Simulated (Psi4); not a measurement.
C3H10O3Sn, charge +2, triplet, at the geometry of the source list (a state made from the parent by changing its charge; the spin is typed, not shown lowest) (all electrons, no relativity); Psi4 with PBE/3-21G.

Input for Psi4:
```
memory 2 GB

molecule {
2 3
  C    -1.06780000   -1.50970000   -0.60420000
  C    -1.05330000   -0.20420000    0.15260000
  C    -1.64180000    0.94380000   -0.63140000
  Sn    1.05710000    0.27300000    0.71610000
  O     2.25900000   -0.03880000   -0.85760000
  O     1.84290000   -0.86720000    2.13940000
  O     1.48370000    2.14480000    1.24820000
  H    -0.51280000   -1.42520000   -1.53370000
  H    -0.63560000   -2.31580000   -0.01500000
  H    -2.09830000   -1.77410000   -0.84040000
  H    -1.54900000   -0.30860000    1.12010000
  H    -2.69330000    0.73690000   -0.82900000
  H    -1.13410000    1.06360000   -1.58610000
  H    -1.57950000    1.87960000   -0.07820000
  H     3.17060000    0.20830000   -0.71270000
  H     2.45990000   -1.52100000    1.80480000
  H     1.69250000    2.71460000    0.50700000
}

set basis 3-21g
set reference uks
set scf_type pk

energy('pbe')
print_variables()
```

Task: Predict the main parts of the log of this Psi4 run.

Result: 
```
   => Loading Basis Set <=

    Name: 3-21G
    Role: ORBITAL
    Keyword: BASIS

         ---------------------------------------------------------
                                   SCF
               by Justin Turney, Rob Parrish, Andy Simmonett
                          and Daniel G. A. Smith
                              UKS Reference
         ---------------------------------------------------------

  ==> Geometry <==

    Molecular point group: c1
    Full point group: C1

    Geometry (in Angstrom), charge = 2, multiplicity = 3:

       Center              X                  Y                   Z               Mass
    ------------   -----------------  -----------------  -----------------  -----------------
         C           -1.853128094331    -1.708606636605    -1.123690906190    12.000000000000
         C           -1.838628094331    -0.403106636605    -0.366890906190    12.000000000000
         C           -2.427128094331     0.744893363395    -1.150890906190    12.000000000000
         SN           0.271771905669     0.074093363395     0.196609093810   119.902201630000
         O            1.473671905669    -0.237706636605    -1.377090906190    15.994914619570
         O            1.057571905669    -1.066106636605     1.619909093810    15.994914619570
         O            0.698371905669     1.945893363395     0.728709093810    15.994914619570
         H           -1.298128094331    -1.624106636605    -2.053190906190     1.007825032230
         H           -1.420928094331    -2.514706636605    -0.534490906190     1.007825032230
         H           -2.883628094331    -1.973006636605    -1.359890906190     1.007825032230
         H           -2.334328094331    -0.507506636605     0.600609093810     1.007825032230
         H           -3.478628094331     0.537993363395    -1.348490906190     1.007825032230
         H           -1.919428094331     0.864693363395    -2.105590906190     1.007825032230
         H           -2.364828094331     1.680693363395    -0.597690906190     1.007825032230
         H            2.385271905669     0.009393363395    -1.232190906190     1.007825032230
         H            1.674571905669    -1.719906636605     1.285309093810     1.007825032230
         H            0.907171905669     2.515693363395    -0.012490906190     1.007825032230

  Running in c1 symmetry.

  Rotational constants: A =      0.07268  B =      0.04092  C =      0.03611 [cm^-1]
  Rotational constants: A =   2178.78009  B =   1226.67320  C =   1082.44006 [MHz]
  Nuclear repulsion =  796.372832709857676

  Charge       = 2
  Multiplicity = 3
  Electrons    = 100
  Nalpha       = 51
  Nbeta        = 49

  ==> Algorithm <==

  SCF Algorithm Type is PK.
  DIIS enabled.
  MOM disabled.
  Fractional occupation disabled.
  Guess Type is SAD.
  Energy threshold   = 1.00e-06
  Density threshold  = 1.00e-06
  Integral threshold = 1.00e-12

  ==> Primary Basis <==

  Basis Set: 3-21G
    Blend: 3-21G
    Number of shells: 63
    Number of basis functions: 107
    Number of Cartesian functions: 107
    Spherical Harmonics?: false
    Max angular momentum: 2

  ==> DFT Potential <==

   => LibXC <=

    Version 7.1.2
    S. Lehtola, C. Steigemann, M. J. T. Oliveira, and M. A. L. Marques,  SoftwareX 7, 1–5 (2018) (10.1016/j.softx.2017.11.002)

   => Composite Functional: PBE <=

    PBE GGA Exchange-Correlation Functional

    J.P. Perdew et. al., Phys. Rev. Lett., 77(18), 3865-3868, 1996

    Deriv               =              1
    GGA                 =           TRUE
    Meta                =          FALSE

    Exchange Hybrid     =          FALSE
    MP2 Hybrid          =          FALSE

   => Exchange Functionals <=

    1.0000     XC_GGA_X_PBE

   => Correlation Functionals <=

    1.0000     XC_GGA_C_PBE

   => LibXC Density Thresholds  <==

    XC_GGA_C_PBE:  1.00E-12
    XC_GGA_X_PBE:  1.00E-15

   => Molecular Quadrature <=

    Radial Scheme          =       TREUTLER
    Pruning Scheme         =           NONE
    Nuclear Scheme         =       TREUTLER

    Blocking Scheme        =         OCTREE
    BS radius alpha        =              1
    Pruning alpha          =              1
    Radial Points          =             75
    Spherical Points       =            302
    Total Points           =         361438
    Total Blocks           =           2650
    Max Points             =            256
    Max Functions          =            101
    Weights Tolerance      =       1.00E-15

  ==> Integral Setup <==

  Using in-core PK algorithm.
   Calculation information:
      Number of atoms:                  17
      Number of AO shells:              63
      Number of primitives:            117
      Number of atomic orbitals:       107
      Number of basis functions:       107

      Integral cutoff                 1.00e-12
      Number of threads:                 1

  Performing in-core PK
  Using 33391062 doubles for integral storage.
  We computed 1308084 shell quartets total.
  Whereas there are 2033136 unique shell quartets.

  ==> DiskJK: Disk-Based J/K Matrices <==

    J tasked:                  Yes
    K tasked:                   No
    wK tasked:                  No
    Schwarz Cutoff:          1E-12

  Minimum eigenvalue in the overlap matrix is 1.2677062749E-03.
  Reciprocal condition number of the overlap matrix is 2.5973805872E-04.
    Using symmetric orthogonalization.

  ==> Pre-Iterations <==

  SCF Guess: Superposition of Atomic Densities via on-the-fly atomic UHF (no occupation information).

   -------------------------
    Irrep   Nso     Nmo
   -------------------------
     A        107     107
   -------------------------
    Total     107     107
   -------------------------

  ==> Iterations <==

                        Total Energy        Delta E     RMS |[F,P]|

   @UKS iter SAD: -6337.23821014246187   -6.33724e+03   0.00000e+00
   @UKS iter   1: -6341.16642176877031   -3.92821e+00   9.35749e-03 DIIS/ADIIS
   @UKS iter   2: -6339.29068291764179    1.87574e+00   1.59905e-02 DIIS/ADIIS
   @UKS iter   3: -6341.00750082417653   -1.71682e+00   9.12122e-03 DIIS/ADIIS
   @UKS iter   4: -6340.90802654040544    9.94743e-02   1.00573e-02 DIIS/ADIIS
   @UKS iter   5: -6341.25758926480921   -3.49563e-01   7.34968e-03 DIIS/ADIIS
   @UKS iter   6: -6341.34704740635880   -8.94581e-02   6.48030e-03 DIIS/ADIIS
   @UKS iter   7: -6341.49289064853292   -1.45843e-01   3.97607e-03 DIIS/ADIIS
   @UKS iter   8: -6341.49666742127920   -3.77677e-03   3.90401e-03 DIIS/ADIIS
   @UKS iter   9: -6341.59440755783635   -9.77401e-02   1.53799e-03 DIIS/ADIIS
   @UKS iter  10: -6341.52490442461021    6.95031e-02   3.38572e-03 DIIS/ADIIS
   @UKS iter  11: -6341.55401864721534   -2.91142e-02   2.78803e-03 DIIS/ADIIS
   @UKS iter  12: -6341.54446010238826    9.55854e-03   2.99375e-03 DIIS/ADIIS
   @UKS iter  13: -6341.54608121752972   -1.62112e-03   2.96255e-03 DIIS/ADIIS
   @UKS iter  14: -6341.54773929075600   -1.65807e-03   2.92389e-03 DIIS/ADIIS
   @UKS iter  15: -6341.54887931096073   -1.14002e-03   2.90403e-03 DIIS/ADIIS
   @UKS iter  16: -6341.55538684803287   -6.50754e-03   2.74577e-03 DIIS/ADIIS
   @UKS iter  17: -6341.59998011359949   -4.45933e-02   1.27221e-03 DIIS/ADIIS
   @UKS iter  18: -6341.59707305301981    2.90706e-03   1.43218e-03 DIIS/ADIIS
   @UKS iter  19: -6341.60988201306282   -1.28090e-02   4.17169e-04 DIIS/ADIIS
   @UKS iter  20: -6341.59303909116625    1.68429e-02   1.61014e-03 DIIS/ADIIS
   @UKS iter  21: -6341.60002452094977   -6.98543e-03   1.28266e-03 DIIS/ADIIS
   @UKS iter  22: -6341.59795173917882    2.07278e-03   1.39180e-03 DIIS/ADIIS
   @UKS iter  23: -6341.60047362260229   -2.52188e-03   1.25578e-03 DIIS/ADIIS
   @UKS iter  24: -6341.60068237724136   -2.08755e-04   1.24343e-03 DIIS/ADIIS
   @UKS iter  25: -6341.60562951129941   -4.94713e-03   9.04860e-04 DIIS/ADIIS
   @UKS iter  26: -6341.61055742175085   -4.92791e-03   2.82853e-04 DIIS/ADIIS
   @UKS iter  27: -6341.61107836692008   -5.20945e-04   4.59653e-05 DIIS
   @UKS iter  28: -6341.61106879110412    9.57582e-06   5.94868e-05 DIIS
   @UKS iter  29: -6341.61109049649258   -2.17054e-05   1.75387e-05 DIIS
   @UKS iter  30: -6341.61108700647128    3.49002e-06   2.87433e-05 DIIS
   @UKS iter  31: -6341.61109235294407   -5.34647e-06   5.49030e-06 DIIS
   @UKS iter  32: -6341.61109252717506   -1.74231e-07   2.09984e-06 DIIS
   @UKS iter  33: -6341.61109254546682   -1.82918e-08   1.29168e-06 DIIS
   @UKS iter  34: -6341.61109255658175   -1.11149e-08   1.60554e-07 DIIS
  Energy and wave function converged.

  ==> Post-Iterations <==

   Electrons on quadrature grid:
      Nalpha   =   50.9999747505 ; deviation = -2.525e-05
      Nbeta    =   48.9999670417 ; deviation = -3.296e-05
      Ntotal   =   99.9999417922 ; deviation = -5.821e-05

   @Spin Contamination Metric:   6.159159756E-03
   @S^2 Expected:                2.000000000E+00
   @S^2 Observed:                2.006159160E+00
   @S   Expected:                1.000000000E+00
   @S   Observed:                1.000000000E+00

    Orbital Energies [Eh]
    ---------------------

    Alpha Occupied:

[...]
    Alpha Virtual:

[...]
    Beta Occupied:

[...]
      49A     -0.635758

    Beta Virtual:

[...]
     107A    206.615705

    Final Occupation by Irrep:
              A
    DOCC [    49 ]
    SOCC [     2 ]
    NA   [    51 ]
    NB   [    49 ]

  @UKS Final Energy: -6341.61109255658175

   => Energetics <=

    Nuclear Repulsion Energy =            796.3728327098576756
    One-Electron Energy =              -10289.6881885477396281
    Two-Electron Energy =                3356.7763677072189239
    DFT Exchange-Correlation Energy =    -205.0721044259186101
    Empirical Dispersion Energy =           0.0000000000000000
    VV10 Nonlocal Energy =                  0.0000000000000000
    Total Energy =                      -6341.6110925565817524

  UHF NO Occupations:
  HONO-2 :   49  A 1.9985276
  HONO-1 :   50  A 1.0000000
  HONO-0 :   51  A 1.0000000
  LUNO+0 :   52  A 0.0014724
  LUNO+1 :   53  A 0.0010092
  LUNO+2 :   54  A 0.0001547
  LUNO+3 :   55  A 0.0000696

Computation Completed

Properties will be evaluated at   0.000000,   0.000000,   0.000000 [a0]

Properties computed using the SCF density matrix

 Multipole Moments:

 ------------------------------------------------------------------------------------
     Multipole            Electronic (a.u.)      Nuclear  (a.u.)        Total (a.u.)
 ------------------------------------------------------------------------------------

 L = 1.  Multiply by 2.5417464519 to convert [e a0] to [Debye]
 Dipole X            :         14.6020817          -15.1568614           -0.5547797
 Dipole Y            :          3.6930825           -3.9502399           -0.2571574
 Dipole Z            :          9.2525352          -10.5905400           -1.3380048
 Magnitude           :                                                    1.4711109

 ------------------------------------------------------------------------------------

  Variable Map:
  ----------------------------------------------------------------------------
[...]
  Array Variable Map:
  ----------------------------------------------------------------------------
[...]
[...]
```
